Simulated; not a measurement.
`[CH3][Zn][CH]1B[SiH2]1` + dimethylamine → `[CH3][Zn][N](C)C` + `B1C[SiH2]1` at 400 K and 1 bar (ligand exchange at a Zn–C bond).

Computed with an electronic-structure code on PBE0-D4/def2-TZVP structures; ΔE is electronic, products minus reactants. CCSD(T)/CBS is the MP2 limit (def2-TZVPP, def2-QZVPP) plus CCSD(T) − MP2 in def2-TZVPP, frozen cores. Scalar relativity is left out up to krypton. Each species was taken in one conformer, which may not be the lowest.

```tsv
species	CCSD(T)/CBS energy (Eh)	H − E (kJ/mol)	S (J/(mol·K))
`[CH3][Zn][CH]1B[SiH2]1`	-2172.51713	248.2	429.1
`CNC`	-135.00321	264.6	293.2
`[CH3][Zn][N](C)C`	-1952.64462	344.2	429.7
`B1C[SiH2]1`	-354.85519	164.0	300.5
```

H − E and S are ideal-gas, rigid-rotor, harmonic terms from PBE0-D4/def2-TZVP, for one conformer and one mirror image of each species. 1 Eh = 2625.50 kJ/mol, R = 8.31446 J/(mol·K).

Problem. By hand: ΔE, ΔH, ΔS and ΔG.

Solution. ΔE = (-1952.64462) + (-354.85519) − (-2172.51713) − (-135.00321) = 0.02053 Eh = 53.9 kJ/mol. Δ(H − E) = 344.2 + 164.0 − 248.2 − 264.6 = -4.6, so ΔH = 49.3 kJ/mol. ΔS = 429.7 + 300.5 − 429.1 − 293.2 = 7.9 J/(mol·K). ΔG = 49.3 − 400 × (7.9)/1000 = 46.1 kJ/mol.

Problem. By hand: the equilibrium constant, and the temperature at which ΔG would vanish if ΔH and ΔS stayed fixed.

Solution. log₁₀ K = −ΔG/(RT ln 10) = -6.0. ΔG = 0 at ΔH/ΔS = 6241 K, far beyond where these terms or the molecules hold.

The number of gas molecules stays the same, so ΔS is small and ΔH decides. A doubt of 5 kJ/mol in ΔE shifts log₁₀ K by 0.7 here. Other conformers and mirror images would add mixing entropy, several J/(mol·K) or more a flexible species. Modes under 60 cm⁻¹, often nearly free rotors, make the harmonic entropy too high. These are equilibria of isolated gas molecules and say nothing of rates. Largest T1 diagnostic: 0.014 (customary marks: 0.02 for closed shells, 0.045 for open ones).

Wall-clock times of runs on species here (8 to 14 atoms): PBE0-D4/def2-TZVPP single point (4 runs), 1.8 to 7.5 s each on 2 to 4 threads; MP2/def2-QZVPP single point (2 runs), 12 s each on 2 threads; PBE0-D4/def2-TZVP relaxation (4 runs), 12 to 96 s each on 2 to 4 threads, plus one NVIDIA H100 GPU for one of the runs; PBE0-D4/def2-TZVP vibrational analysis (4 runs), 48 s to 2.9 min each on 2 to 4 threads, plus one NVIDIA H100 GPU for one of the runs. They ran on Arm Neoverse V2 or Intel Xeon Platinum 8488C (where recorded). Some hosts and some GPUs were shared, so the times are rough. The program was a development build.
